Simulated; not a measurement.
The first iterations of a band of CH4ClFSSi (9 atoms, charge 0, multiplicity 1).

These are results of an electronic-structure code, RKS PBE-D4/STO-3G, not measurements.

| Property | Result |
| --- | --- |
| movable images | 7 |
| climbing image | yes |
| spring | 5.0 eV/Å² |
| optimiser | quadratic models (default) |
| start path | through a guess of the saddle point |
| force threshold | 0.03 eV/Å |
| iteration limit | 60 |
| end points | relaxed |

Initial state:

```xyz
9
Properties=species:S:1:pos:R:3
F 1.842 0.307 1.032
C 1.440 0.458 -0.306
S 0.427 -0.973 -0.957
Si -1.296 -0.658 0.237
Cl -2.273 1.167 -0.270
H 2.335 0.516 -0.986
H 0.853 1.412 -0.429
H -2.239 -1.744 -0.001
H -0.999 -0.532 1.662
```

Final state:

```xyz
9
Properties=species:S:1:pos:R:3
F 1.507 -0.062 1.012
C 1.115 0.259 -0.280
S -0.215 -0.951 -0.946
Si -2.131 -0.328 0.390
Cl -1.812 1.775 -0.201
H 1.978 0.220 -1.001
H 0.580 1.252 -0.338
H 0.227 -2.016 -0.192
H -1.161 -0.195 1.539
```

| iteration | highest image above the first end (eV) | largest band force component (eV/Å) |
| --- | --- | --- |
| 1 | 5.491 | 9.869 |
| 2 | 3.731 | 3.433 |
| 3 | 3.338 | 1.790 |
| 4 | 3.279 | 1.165 |
| 5 | 3.129 | 1.234 |
| 6 | 2.912 | 0.895 |
| 7 | 2.783 | 0.899 |
| 8 | 3.072 | 0.739 |
| 9 | 3.099 | 0.762 |
| 10 | 3.037 | 0.265 |
| 11 | 3.015 | 0.253 |
| 12 | 2.999 | 0.261 |
| 13 | 2.992 | 0.244 |
| 14 | 2.988 | 0.190 |
| 15 | 2.986 | 0.144 |
| 16 | 2.983 | 0.066 |

Question: Does the band converge within its limit, and where does its top end?

Answer: It converged. It ended after 50 iterations with the highest image 2.955 eV above the first end. Beside the main top the profile has a ripple of under 15 meV (maxima at images 2, 5), which may be a very shallow well or noise. Neighbouring images differ by up to 2.8 eV, so the band resolves the path poorly. A vibrational analysis at the climbing image gives one clearly imaginary mode, 798i cm⁻¹: a first-order saddle point. The orbitals stay closed-shell, which can raise the energy where a bond breaks towards radicals; this wasn't checked here. Limits of this set-up: minimal basis.

The run took 7.2 min on 1 thread of Intel(R) Xeon(R) 6975P-C (Granite Rapids), on a shared host, peak memory 0.11 GiB.
